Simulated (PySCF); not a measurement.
Estimate the missing entries of this data sheet.

Compound: Te(vinyl)2, C4H6Te.
InChI=1S/C4H6Te/c1-3-5-4-2/h3-4H,1-2H2

```json
{"property": "rotational constants A, B, C", "level": "PBE0-D3(BJ)/def2-SVP", "value": "6.767, 1.681, 1.349 GHz"}
{"property": "dipole moment", "level": "CAM-B3LYP/def2-SVPD", "value": "0.67 D"}
{"property": "HOMO energy", "level": "CAM-B3LYP/def2-SVPD", "value": "?"}
{"property": "LUMO energy", "level": "CAM-B3LYP/def2-SVPD", "value": "0.16 eV"}
{"property": "lowest singlet excitation", "level": "TDDFT CAM-B3LYP/def2-SVPD", "value": "3.55 eV (349 nm, f = 0.000)"}
{"property": "lowest triplet excitation (Tamm–Dancoff)", "level": "TDA CAM-B3LYP/def2-SVPD", "value": "?"}
{"property": "static isotropic polarisability", "level": "CAM-B3LYP/def2-SVPD", "value": "95.6 au"}
{"property": "vertical ionisation energy", "level": "ΔSCF CAM-B3LYP/def2-SVPD", "value": "7.65 eV"}
{"property": "13C chemical shifts (computed TMS as zero) by class", "level": "GIAO KT2/pcSseg-1 (def2-TZVP on Te)", "value": "137.4 (2 C), 119.9 (2 C) ppm"}
{"property": "1H chemical shifts (computed TMS as zero) by class", "level": "GIAO KT2/pcSseg-1 (def2-TZVP on Te)", "value": "?"}
```

The electronic properties come from PySCF, for the isolated species, density fitting. Geometry: PBE0-D3(BJ)/def2-SVP, one conformer, isolated molecule. Atoms past krypton carry effective core potentials; spin–orbit coupling is left out. Atoms bound to Te lack the heavy atom's spin–orbit term in their shielding, so their NMR values are less reliable.

Q: The lowest triplet excitation (Tamm–Dancoff)?

A: 3.19 eV.

Q: Give the HOMO energy.

A: -6.88 eV.

Q: What are the 1H chemical shifts (computed TMS as zero) by class?

A: 6.39 (2 H), 5.89 (1 H), 5.89 (1 H), 5.58 (2 H) ppm.

The rotational constants make it an asymmetric top with κ = (2B − A − C)/(A − C) = -0.88, nearer the prolate limit (−1). The ΔSCF ionisation energy exceeds −ε(HOMO) by 0.77 eV with CAM-B3LYP. No computed singlet falls in the visible range (750 to 380 nm, 1.65 to 3.26 eV); S1 lies 0.29 eV above its blue end. The principal polarisabilities are 63.3, 81.7 and 141.7 au; their mean is the isotropic value. The vertical singlet–triplet gap S1 − T1 is 0.36 eV (TDDFT singlet less Tamm–Dancoff triplet; S1: HOMO→LUMO, weight 0.93; T1: HOMO→LUMO, weight 0.90).

For the TDDFT job (CAM-B3LYP/def2-SVPD), the run took 39 s wall on one thread, Arm Neoverse V1 (shared host).
